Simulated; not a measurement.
Cf LXXIX, configuration [Ar] 3d2.

Method: scalar-relativistic Kohn-Sham, LDA (Slater exchange, VWN5 correlation), spin-polarised, spherical densities, finite nucleus; open shells are filled with parallel spins first (spin-orbit coupling, left out, can overturn this in heavy ions); Fermi nuclear charge, rms radius 5.84 fm (estimated from 0.836 A^(1/3) + 0.57 fm); computed with a radial shooting solver on a logarithmic mesh with Libxc functionals.

Energy parts (hartree):
part                       energy
total                 -25461.5641
kinetic                32103.8154
electron-nucleus      -59750.2725
Hartree                 2444.4430
exchange-correlation    -259.5501

Orbitals (lengths in bohr, moments of r in powers of bohr):
| orbital | occ. | eigenvalue (hartree) | <1/r> |
|---|---|---|---|
| 1s up | 1 | -5224.684 | 137.9 |
| 1s down | 1 | -5224.668 | 137.9 |
| 2s up | 1 | -1197.093 | 32.75 |
| 2s down | 1 | -1196.556 | 32.77 |
| 2p up | 3 | -1017.924 | 26.36 |
| 2p down | 3 | -1017.443 | 26.37 |
| 3s up | 1 | -463.0130 | 12.65 |
| 3s down | 1 | -462.3116 | 12.63 |
| 3p up | 3 | -412.2312 | 10.87 |
| 3p down | 3 | -411.5603 | 10.85 |
| 3d up | 2 | -378.5438 | 10.01 |
| 3d down | 0 | -377.7142 | 10.00 |

The highest occupied level is 3d up at -10300.7 eV. Summed over all electrons, <r^2> = 0.2149 bohr^2, which gives a Langevin (diamagnetic) susceptibility term of -0.17 x 10^-6 cm^3/mol. The density falls to 0.001 e/bohr^3 at r = 0.44 bohr. The electron density at the nucleus is 1.137e+07 e/bohr^3 (large components only). For comparison, the ionisation energy in NIST's Atomic Spectra Database is 10550 eV (theoretical). In exact Kohn-Sham theory the highest level is minus the ionisation energy, but local and semilocal functionals leave it too shallow, through self-interaction and a potential that decays too fast; potentials with the right tail come closer.

Timing: the run behind this took 0.13 s of wall time on one thread (processor not recorded).
